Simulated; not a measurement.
Valence configurations of neutral uranium (all share [Rn]). Calculated with a radial shooting solver on a logarithmic mesh with Libxc functionals: scalar-relativistic Kohn-Sham, PBEsol, spin-unpolarised, spherical densities, finite nucleus; Fermi nuclear charge, rms radius 5.8571 fm. Energies are relative to 5f3 6d1 7s2; eigenvalues in eV.

valence          E (eV)   e(5f)   e(6d)   e(7p)   e(7s)
5f3 6d1 7s2       0.000  -3.378  -2.354       -  -4.260
5f3 7s2 7p1       1.632  -5.782       -  -1.961  -5.507
5f3 6d2 7s1       1.975  -2.578  -1.894       -  -3.936
5f3 6d1 7p2       6.607  -6.010  -4.361  -2.331       -
5f3 6d1.5 7s1.5   0.970  -2.954  -2.109       -  -4.088
5f4 7s2          -0.110  -0.841       -       -  -3.849
5f2 6d2 7s2       2.164  -6.387  -3.131       -  -4.620
5f3 7s1 7p2       5.267  -7.080       -  -2.495  -6.219
5f4 7p2           5.869  -3.358       -  -2.215       -

NIST lists [Rn] 5f3 6d1 7s2 as the ground configuration; this level of theory puts 5f4 7s2 lower, by 0.110 eV. The energies are those of spherical spin-averaged densities, not of single terms. No valid solution was reached for [Rn] 5f5 6d1.

Time and hardware: 10 timed runs behind this (1 unconverged or failed) lasted 0.2 to 1.4 s of wall time each (median 0.25 s), on one thread (processor not recorded).
